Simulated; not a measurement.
Bonds to the group Y in Y-Bi(OH)2. All species are isolated molecules in the gas phase. Each species was relaxed from one start; no search for lower structures was made at this level. In the def2 sets, heavy atoms carry core potentials. Strings in code marks are SMILES.

These are B3LYP-D3(BJ)/def2-TZVP // PBE0-D3(BJ)/def2-SVP values and carry that method's errors. B3LYP has the VWN-RPA correlation part, as in Gaussian.

```csv
species,HOMO (eV),HOMO–LUMO gap (eV)
"group removed as a radical (`[OH][Bi][OH]` (H–O–Bi–O torsion -74°, O–Bi–O–H torsion -22°))",–,–
"Y = methyl (`[CH3][Bi]([OH])[OH]` (O–Bi–O–H torsion 65°, O–Bi–O–H torsion -65°))",___,6.46
Y = n-butyl (`C(C)C[CH2][Bi]([OH])[OH]`),-7.01,5.99
Y = trifluoromethyl,-8.07,6.25
```

### Question
What belongs in the gaps?

### Answer

- Y = methyl (`[CH3][Bi]([OH])[OH]` (O–Bi–O–H torsion 65°, O–Bi–O–H torsion -65°)), HOMO (eV): -7.47
